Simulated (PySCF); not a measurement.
A PySCF script (with the pyscf-properties extension) for the NMR shieldings of SMILES C(CN1N(C=C)CCC1)C, C8H16N2, on a GFN2-xTB geometry:

```python
import basis_set_exchange as bse
import numpy as np
from pyscf import gto, dft
from pyscf.prop import nmr

atoms = """
C    -2.985906    2.040828   -0.498359
C    -1.770292    1.533505   -0.681910
N    -1.217239    0.481864    0.003351
C    -2.048777   -0.533244    0.635959
C    -1.285904   -1.845324    0.424117
C    -0.343800   -1.480718   -0.734143
N    -0.029455   -0.075034   -0.535159
C     1.109106    0.162344    0.349547
C     2.417979    0.057249   -0.429987
C     3.613115    0.441888    0.432520
H    -3.302795    2.907153   -1.047547
H    -3.689880    1.631669    0.203526
H    -1.074451    1.986359   -1.374241
H    -2.191582   -0.301620    1.695781
H    -3.030524   -0.561488    0.150396
H    -0.712645   -2.110609    1.312966
H    -1.945515   -2.673641    0.178194
H    -0.866994   -1.576002   -1.690578
H     0.559831   -2.085948   -0.761875
H     1.129369   -0.524277    1.209296
H     1.000998    1.179616    0.733282
H     2.549161   -0.962483   -0.797222
H     2.357508    0.715289   -1.297762
H     3.681517   -0.205972    1.304134
H     4.535871    0.352102   -0.135378
H     3.520259    1.469106    0.777388
"""
names = dict.fromkeys(["C", "N", "H"], "pcSseg-1")
basis = {el: gto.basis.parse(bse.get_basis(n, elements=[el], fmt="nwchem")) for el, n in names.items()}
mol = gto.M(atom=atoms, basis=basis, charge=0, verbose=0)
mf = dft.RKS(mol, xc="PBE0")
mf.grids.level = 2
mf.grids.alignment = dft.numint.BLKSIZE   # the property module wants whole blocks of grid points
mf.conv_tol = 1e-9
mf.kernel()

calc = nmr.RKS(mf)   # GIAO
C = mf.mo_coeff
Co = C[:, mf.mo_occ > 0]
resp = mf.gen_response(singlet=True, hermi=2)
def vind(x):   # induced exchange potential for any number of trial vectors
    d = np.einsum("pi,xij,qj->xpq", C, 2 * x.reshape(-1, C.shape[1], Co.shape[1]), Co, optimize=True)
    return np.einsum("xpq,pi,qj->xij", resp(d - d.transpose(0, 2, 1)), C, Co, optimize=True).ravel()
mo1, _ = nmr.rhf.solve_mo1(calc, with_cphf=vind)
sigma = calc.kernel(mo1)
for i, s in enumerate(sigma):   # ppm
    print("%2d %-2s %9.2f" % (i, mol.atom_pure_symbol(i), np.trace(s) / 3))
```

Q: What are the results?

A: 
```
 0 C     106.85
 1 C      36.10
 2 N     111.74
 3 C     138.76
 4 C     158.60
 5 C     135.83
 6 N     131.28
 7 C     121.86
 8 C     158.13
 9 C     173.29
10 H      28.01
11 H      28.19
12 H      24.82
13 H      28.38
14 H      28.89
15 H      29.28
16 H      29.81
17 H      28.98
18 H      28.97
19 H      29.09
20 H      29.19
21 H      30.48
22 H      30.02
23 H      30.93
24 H      30.51
25 H      30.85
```

These numbers come from an equivalent density-fitted implementation of the same equations, which agrees with the script to about 0.01 ppm for H and up to a few tenths of a ppm for heavy atoms, so last digits may differ.

Q: Turn these shieldings into chemical shifts. Scale: 13C (σ = 186.93 ppm), 1H (σ = 31.72 ppm) vs TMS; NH3 for 15N (σ = 267.73 ppm) (reference shieldings calculated alike).

A: Averaging equivalent atoms: C 1: 150.8; C 0: 80.1; C 7: 65.1; C 5: 51.1; C 3: 48.2; C 8: 28.8; C 4: 28.3; C 9: 13.6; N 2: 156.0; N 6: 136.5; H 12: 6.90; H 10: 3.71; H 11: 3.53; H 13/14: 3.08; H 17/18: 2.74; H 19/20: 2.58; H 15/16: 2.17; H 21/22: 1.47; H 23/24/25: 0.96 ppm. Experimental scales use liquid or dissolved standards, which lie at an offset from isolated NH3 (liquid NH3: subtract about 20 ppm). Unscaled 15N shifts of sp2 nitrogen come out 20 to 40 ppm too high even then.

Size and cost of the density-fitted run: 250 basis functions, about 2.9 core-minutes.
